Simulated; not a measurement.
C2H8O2Si can be A, `OCOC[SiH3]`, or B, `OC(O)C[SiH3]`.

Computed with an electronic-structure code on PBE0-D4/def2-TZVP structures; ΔE is electronic, products minus reactants. CCSD(T)/CBS adds triple-zeta CCSD(T) − MP2 to the extrapolated MP2 energy (def2 sets, frozen cores). DFT in def2-TZVPP. B3LYP here is the variant with VWN-RPA as its local correlation; programs differ in this. Each species was taken in one conformer, which may not be the lowest.

**Question.** Which is lower in electronic energy at CCSD(T)/CBS, and by how much? (Best estimate.)

**Answer.** The program gave: B, by 19.3 kcal/mol.

**Question.** Give E(B) − E(A) in kcal/mol with HF/def2-TZVPP, B3LYP-D4, B3LYP, PBE0-D4, CCSD(T)/def2-TZVPP, B2PLYP, CCSD/def2-TZVPP. (Best estimate.)

**Answer.** The calculation gave: HF/def2-TZVPP -16.5, B3LYP-D4 -16.8, B3LYP -16.1, PBE0-D4 -18.7, CCSD(T)/def2-TZVPP -18.8, B2PLYP -17.5, CCSD/def2-TZVPP -18.7. None reverses the order clearly.

Largest T1 diagnostic: 0.012.

In def2-TZVPP, CCSD(T) changes the Hartree–Fock value by −2.3 kcal/mol (the triples alone add −0.1 kcal/mol) and MP2 changes it by −3.7 kcal/mol. From PBE to PBE0 (25 % exact exchange), in def2-TZVPP and without D4, E(B) − E(A) moves by −1.2 kcal/mol.

Wall-clock times of runs on species here (13 atoms): PBE0-D4/def2-TZVPP single point (2 runs), 3.9 to 5.5 s each; CCSD(T)/def2-TZVPP single point (2 runs), 4.7 to 5.3 min each. They ran on 4 threads of Arm Neoverse V1. The hosts were shared with other jobs. The program was a development build.
